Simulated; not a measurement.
Reactions of `NC(O)O`.

Calculated with an electronic-structure code (gas phase, PBE0-D4/def2-TZVP geometries, no zero-point term in ΔE). CBS: MP2 limit from def2 TZ/QZ plus the TZ coupled-cluster correction, frozen cores. This one scheme is used for every species. Functionals use def2-TZVPP. Each species was taken in one conformer, which may not be the lowest.

```
                                   reaction  ωB97X-V (kcal/mol)  PBE0-D4 (kcal/mol)  CCSD(T)/CBS(def2) (kcal/mol)
`NC(O)O` + `N[SiH3]` → `NC(O)N[SiH3]` + H₂O                 2.3                 1.6                           0.6
            `NC(O)O` + CH₄ → `CC(N)O` + H₂O                 2.3                 1.8                          -0.3
            `NC(O)O` + H₂O → `OC(O)O` + NH₃                -0.8                -0.3                           0.7
        `NC(O)O` + CH₃NH₂ → `CNC(O)O` + NH₃                -1.6                -1.3                          -1.8
```

Largest T1 diagnostic: 0.011, for `OC(O)O`.

Wall-clock times of runs on species here: CCSD(T)/def2-TZVPP single point (10 runs), 0.3 s to 4.5 min each. They ran on 2 to 4 threads of various AMD EPYC and Arm Neoverse processors (where recorded). Some shared hosts; development build.
